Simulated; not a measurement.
Reactions of CH4F2SSi, SMILES `CS[SiH](F)F`.

Calculated with an electronic-structure code (gas phase, PBE0-D4/def2-TZVP geometries, no zero-point term in ΔE). CBS: MP2 limit from def2 TZ/QZ plus the TZ coupled-cluster correction, frozen cores. This one scheme is used for every species, atoms too. For atomizations the MP2-based limit and the directly extrapolated one differ by several kJ/mol either way, and by 10 to 25 for some Ge, Se and Sn compounds, so smaller differences from it don't rank the levels. Functionals use def2-TZVPP. Open shells (•) are unrestricted, without spin–orbit coupling. Spin–orbit coupling would lower the free atoms: a little for C, F, S, Si. Each species was taken in one conformer, which may not be the lowest.

```tsv
reaction	r2SCAN-D4 (kJ/mol)	CCSD(T)/CBS(def2) (kJ/mol)
`CS[SiH](F)F` + `CCBN[SiH3]` → `F[SiH](F)N[SiH3]` + `CCBSC`	10	10
`CS[SiH](F)F` + HCl → `CS[SiH](F)Cl` + H–F	47	44
`CS[SiH](F)F` + `B[SiH2]COC` → `CO[SiH](F)SC` + `B[SiH2]CF`	54	56
`CS[SiH](F)F` + `C=C[SiH2]S` → `C=C[SiH2]S[SiH](F)F` + CH₃SH	-8	-8
`CS[SiH](F)F` → C• + 2 F• + 4 H• + S• + Si•	3440	3444
`CS[SiH](F)F` + H–F → `F[SiH](F)F` + CH₃SH	-94	-93
`CS[SiH](F)F` → `[CH3]`• + `F[SiH](F)[S]`•	314	337
`CS[SiH](F)F` + `O[SiH2]S` → `O[SiH2]S[SiH](F)F` + CH₃SH	-2	-3
`CS[SiH](F)F` + H₂S → `CS[SiH](F)S` + H–F	86	83
`CS[SiH](F)F` + `F[SiH]([SiH3])[SiH3]` → `CS[SiH](F)[SiH3]` + `F[SiH](F)[SiH3]`	7	5
```

Largest T1 diagnostic: 0.013, for `F[SiH]([SiH3])[SiH3]`.

Wall-clock times of runs on species here (2 to 15 atoms): PBE0-D4/def2-TZVPP single point (23 runs), 0.15 to 11 s each on 2 to 4 threads, plus one NVIDIA H100 GPU for 2 of the runs; PBE0-D4/def2-TZVP vibrational analysis (15 runs), 1.2 s to 3.6 min each on 2 to 4 threads. They ran on various AMD EPYC, Arm Neoverse and Intel Xeon processors (where recorded). Some hosts and some GPUs were shared, and the program was a development build.
